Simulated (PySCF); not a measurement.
# How methods differ on the ionisation energy of No⁹³⁺

No⁹³⁺ [He] 2s2 2p5 (2P) → No⁹⁴⁺ [He] 2s2 2p4 (3P), as a difference of total energies. Calculation: PySCF 2.14, in an even-tempered Gaussian basis (18 s from 87 bohr⁻², ratio 2.2; 14 p from 110 bohr⁻², ratio 2.2; 5 d from 430 bohr⁻², ratio 2.4; 5 f from 650 bohr⁻², ratio 2.4; 4 g from 970 bohr⁻², ratio 2.4); scalar relativity by spin-free X2C-1e. Correlated levels: nothing frozen; virtual orbitals above 40 to 60 times the deepest correlated orbital energy dropped. The calculations carry no spin-orbit coupling.

| method | ionisation energy (eV) |
| --- | --- |
| UHF | 34026.6 |
| LDA | 34015.5 |
| PBE | 34024.9 |
| PBE0 | 34025.8 |
| r2SCAN | 34034.4 |
| TPSS | 34025.8 |
| B2PLYP | 34028.0 |
| MP2 (all electrons) | 34028.8 |
| SCS-MP2 (all electrons) | 34028.8 |

Q: How much does correlation contribute at MP2 (all electrons)?

A: 34028.8 − (34026.6) = 2.2 eV, measured against UHF.

Spin-orbit coupling is strong in these open shells (close to jj coupling). The scalar numbers leave it out and a first-order estimate fails, so it can dominate the gap to the real levels.

For this ion Breit and QED terms and the two-electron picture change, all absent here, outweigh the differences among the correlated methods.

For comparison: 32200 ± 400 eV (theoretical estimate listed by NIST; NIST Atomic Spectra Database, ionization energies).
